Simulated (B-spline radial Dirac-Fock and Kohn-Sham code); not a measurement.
# Rf³⁺: scattering cross sections and density moments

System: the Rf³⁺ ion, 1s2 2s2 2p6 3s2 3p6 3d10 4s2 4p6 4d10 4f14 5s2 5p6 5d10 5f14 6s2 6p6 7s1 (predicted ground configuration).

The computed values come from a radial atomic solver: relativistic Hartree-Fock (Dirac-Fock) wave functions, averaged over the configuration.

| Item | Value |
| --- | --- |
| Sum of ⟨r⟩ | 49.92 bohr |
| Sum of ⟨r²⟩ | 51.46 bohr² |
| Sum of ⟨1/r⟩ | 994.98 per bohr |
| Langevin diamagnetic susceptibility | -40.8 × 10⁻⁶ cm³/mol |
| Lamb shielding (α²/3)Σ⟨1/r⟩ | 17660 ppm |

Coherent scattering is the Thomson cross section weighted by f₀², without anomalous dispersion; incoherent scattering is Klein-Nishina weighted by S. The Lamb formula is the non-relativistic shielding expression. Electron correlation is left out.

| hν (keV) | coherent (b) | incoherent (b) | incoherent per electron (b) |
| --- | --- | --- | --- |
| 8.0478 | 3406 | 13.62 | 0.135 |
| 10 | 2857 | 16.35 | 0.162 |
| 20 | 1432 | 26.47 | 0.262 |
| 30 | 856.6 | 32.04 | 0.317 |
| 50 | 416.8 | 37.56 | 0.372 |
| 100 | 139.0 | 40.27 | 0.399 |
| 200 | 42.61 | 37.11 | 0.367 |
| 500 | 8.096 | 28.20 | 0.279 |

Incoherent scattering overtakes coherent scattering between 200 and 500 keV.
